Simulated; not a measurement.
Reactions of `C[Si](C)(F)[AlH2]`.

Isolated molecules relaxed with PBE0-D4/def2-TZVP; ΔE leaves out vibrations. CBS: MP2 limit from def2 TZ/QZ plus the TZ coupled-cluster correction, frozen cores. This one scheme is used for every species. Functionals use def2-TZVPP. def2 core potentials past Kr. For I, Se outer-core shells are correlated without core-valence functions, which leaves a few kJ/mol of doubt a bond. Scalar relativity is left out up to krypton. One conformer a species, not always the lowest.

| reaction | ωB97M-V (kJ/mol) | PBE-D4 (kJ/mol) | ωB97X-V (kJ/mol) | r2SCAN-D4 (kJ/mol) | CCSD(T)/CBS(def2) (kJ/mol) |
| --- | --- | --- | --- | --- | --- |
| `C[Si](C)(F)[AlH2]` + H₂Se → `C[Si](C)(F)[SeH]` + `[AlH3]` | -90 | -72 | -83 | -84 | -86 |
| `C[Si](C)(F)[AlH2]` + HI → `C[Si](C)(F)I` + `[AlH3]` | -120 | -101 | -113 | -114 | -117 |
| `C[Si](C)(F)[AlH2]` + NH₃ → `C[Si](C)(N)F` + `[AlH3]` | -97 | -69 | -89 | -87 | -88 |
| `C[Si](C)(F)[AlH2]` + `CSS` → `C[S][AlH2]` + `C[Si](C)(F)S` | -231 | -207 | -223 | -229 | -229 |
| `C[Si](C)(F)[AlH2]` → `[CH3][AlH][CH2][SiH2]F` | -33 | -16 | -24 | -28 | -29 |
| `C[Si](C)(F)[AlH2]` → `[CH3][AlH2]` + `C[Si]F` | 172 | 191 | 195 | 201 | 186 |

Largest T1 diagnostic: 0.014, for `C[Si]F`.

Wall-clock times of runs on species here: PBE0-D4/def2-TZVP vibrational analysis (12 runs), 3.6 s to 3 min each. They ran on 2 to 4 threads of various AMD EPYC, Arm Neoverse and Intel Xeon processors (where recorded), plus one NVIDIA H100 GPU for one of the runs. Some shared hosts and GPUs; development build.
